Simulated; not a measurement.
The numbers below are computed, except where a source is named.
The tellurium ion Te3+, 49 electrons, occupied as [Kr] 4d9.75 5s2 5p1 5d0.25 (fractional occupations, a model configuration). Code: a radial shooting solver on a logarithmic mesh with Libxc functionals. Model: Dirac Kohn-Sham, BP86, spin-unpolarised, spherical densities, finite nucleus; open shells fill j = l - 1/2 first; Fermi nuclear charge, rms radius 4.7423 fm.

Radial electron density D(r) = 4 pi r^2 rho(r):

```
   r/bohr * D(r) (the largest magnitude, 85.5, reaches the edge; | marks zero)
 0.002334 |    *
 0.003113 |       *
 0.004185 |           *
 0.005627 |                 *
 0.007505 |                        *
  0.01009 |                                *
  0.01346 |                                       *
  0.01809 |                                           *
  0.02433 |                                          *
  0.03245 |                                      *
  0.04362 |                                      *
  0.05818 |                                             *
  0.07823 |                                                      *
   0.1052 |                                                   *
   0.1403 |                                         *
   0.1886 |                                        *
   0.2515 |                                              *
   0.3382 |                                  *
   0.4547 |                *
   0.6064 |               *
   0.8153 |               *
    1.087 |        *
    1.462 |   *
    1.966 | *
    2.622 |*
    3.525 *
    4.701 *
    6.321 *
```

D(r) has 4 maxima, at r = 0.0196, 0.0861, 0.250, 0.723 bohr, and minima at 0.0384, 0.163, 0.529 bohr, inside which lie 2.04, 11.17, 28.99 electrons.

Run time: the calculation behind this took 0.19 s on one thread (processor not recorded).
